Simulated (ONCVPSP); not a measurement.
**How hard is this astatine ONCV potential?**

- Element: At
- Generator: ONCVPSP 4.0.1
- Type: optimised norm-conserving Vanderbilt (ONCV)
- Functional: PBE
- Relativity: scalar-relativistic
- Frozen core: [Xe] 4f14
- Valence charge: 17
- Reference configuration: 5d10 6s2 6p4 (charge +1)
- Partial waves: 6s: rc 1.70 bohr, ncon 4, nbas 8, qcut 3.1 1/bohr, 3 projectors, debl 2.9 Ha; 6p: rc 1.90 bohr, ncon 3, nbas 6, qcut 3.9 1/bohr, 2 projectors, debl 1.3 Ha; 5d: rc 1.80 bohr, ncon 5, nbas 10, qcut 9.3 1/bohr, 1 projector
- Local potential: polynomial inside 1.65 bohr (lpopt 4, dvloc0 4 Ha)
- Core correction: none

**Question.** For each optimised wave give the share of its norm inside rc, the residual kinetic energy above qcut (Ha) and the cutoffs (Ha) for errors of 10, 1, 0.1 and 0.01 mHa per electron.

**Answer.**

```json
{"wave": "6s", "norm inside rc": "0.382", "residual KE": "2.8e-02", "10 mHa": "7.6", "1 mHa": "41.4", "0.1 mHa": "56.5", "0.01 mHa": "64.2"}
{"wave": "s projector 2", "norm inside rc": "0.078", "residual KE": "1.1e-01", "10 mHa": "12.5", "1 mHa": "48.6", "0.1 mHa": "81.5", "0.01 mHa": "105.5"}
{"wave": "s projector 3", "norm inside rc": "0.055", "residual KE": "3.5e-01", "10 mHa": "26.1", "1 mHa": "80.1", "0.1 mHa": "102.7", "0.01 mHa": "113.0"}
{"wave": "6p", "norm inside rc": "0.254", "residual KE": "8.0e-04", "10 mHa": "4.7", "1 mHa": "7.3", "0.1 mHa": "16.4", "0.01 mHa": "27.9"}
{"wave": "p projector 2", "norm inside rc": "0.166", "residual KE": "4.3e-03", "10 mHa": "6.2", "1 mHa": "35.4", "0.1 mHa": "56.9", "0.01 mHa": "not reached"}
{"wave": "5d", "norm inside rc": "0.936", "residual KE": "1.7e-07", "10 mHa": "24.1", "1 mHa": "29.7", "0.1 mHa": "34.2", "0.01 mHa": "38.0"}
```

The occupied waves need 41 Ha and 57 Ha for 1 and 0.1 mHa. Note: ghosts flagged at negative energy: s at -1555.7 eV; GHOST(+) flagged for s at 211.8 eV. A true bound ghost makes a file unfit for plane-wave use.

The ONCVPSP run behind this needed 3.1 s on one thread (processor not recorded).
